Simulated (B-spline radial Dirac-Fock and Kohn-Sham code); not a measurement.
# Ionisation cross sections of Cs⁺ by electron impact

System: Cs⁺ in the configuration [Kr] 4d10 5s2 5p6.

Calculated with a radial B-spline solver, using the relativistic binary-encounter-Bethe (RBEB) model with Dirac-Fock orbital kinetic energies; direct ionisation only. For shells bound by less than 100 eV the term U + B of the denominator is divided by n when n is 3 or more, and by 2 for n = 1, 2 in singly charged ions. Excitation-autoionisation and multiple ionisation are left out; it is a semi-empirical estimate, least reliable for totals near the maximum.

Orbital inputs (open shells are filled statistically over j, and the NIST value is set on the highest orbital of the configuration average):

| subshell | N | B (eV) | source of B | U (eV) |
| --- | --- | --- | --- | --- |
| 1s | 2 | 36194.4 | Dirac-Fock −ε | 45938.3 |
| 2s | 2 | 5784.2 | Dirac-Fock −ε | 10080.9 |
| 2p1/2 | 2 | 5426.8 | Dirac-Fock −ε | 10014.9 |
| 2p3/2 | 4 | 5073.2 | Dirac-Fock −ε | 8743.4 |
| 3s | 2 | 1250.9 | Dirac-Fock −ε | 2977.0 |
| 3p1/2 | 2 | 1100.7 | Dirac-Fock −ε | 2884.9 |
| 3p3/2 | 4 | 1031.2 | Dirac-Fock −ε | 2602.6 |
| 3d3/2 | 4 | 770.3 | Dirac-Fock −ε | 2452.9 |
| 3d5/2 | 6 | 755.8 | Dirac-Fock −ε | 2384.9 |
| 4s | 2 | 258.9 | Dirac-Fock −ε | 837.8 |
| 4p1/2 | 2 | 202.6 | Dirac-Fock −ε | 765.5 |
| 4p3/2 | 4 | 188.3 | Dirac-Fock −ε | 698.4 |
| 4d3/2 | 4 | 94.85 | Dirac-Fock −ε | 549.0 |
| 4d5/2 | 6 | 92.43 | Dirac-Fock −ε | 533.2 |
| 5s | 2 | 40.54 | Dirac-Fock −ε | 149.4 |
| 5p1/2 | 2 | 25.00 | NIST ionisation energy + computed splitting | 115.1 |
| 5p3/2 | 4 | 23.16 | NIST ionisation energy | 102.7 |

```
T (eV)  total (b)  K shell (b)  L shell (b)  M shell (b)  N shell (b)  O shell (b)
    30   4.42e+07            –            –            –            –     4.42e+07
    40   9.53e+07            –            –            –            –     9.53e+07
    50   1.29e+08            –            –            –            –     1.29e+08
    70   1.60e+08            –            –            –            –     1.60e+08
   100   1.70e+08            –            –            –     1.02e+06     1.69e+08
   150   1.65e+08            –            –            –     7.72e+06     1.57e+08
   200   1.53e+08            –            –            –     1.15e+07     1.42e+08
   300   1.31e+08            –            –            –     1.49e+07     1.16e+08
   500   1.01e+08            –            –            –     1.57e+07     8.50e+07
  1000   6.50e+07            –            –        36500     1.30e+07     5.19e+07
  2000   3.96e+07            –            –       164000     9.17e+06     3.03e+07
  3000   2.91e+07            –            –       210000     7.12e+06     2.18e+07
  5000   1.95e+07            –            –       226000     5.01e+06     1.43e+07
 10000   1.11e+07            –         1890       195000     2.98e+06     7.97e+06
 15000   8.01e+06            –         2740       164000     2.18e+06     5.67e+06
 20000   6.34e+06            –         3060       141000     1.74e+06     4.46e+06
 30000   4.58e+06            –         3150       112000     1.27e+06     3.20e+06
 50000   3.07e+06         5.47         2890        81500       858000     2.13e+06
100000   1.87e+06         16.4         2300        53300       526000     1.29e+06
200000   1.24e+06         21.6         1790        37100       351000       848000
300000   1.03e+06         23.2         1590        31500       293000       703000
 1e+06     792000         28.7         1420        25600       228000       537000
```

On this grid the total peaks at 100 eV with 1.70 × 10⁻¹⁶ cm², about 4.3 times the lowest threshold.
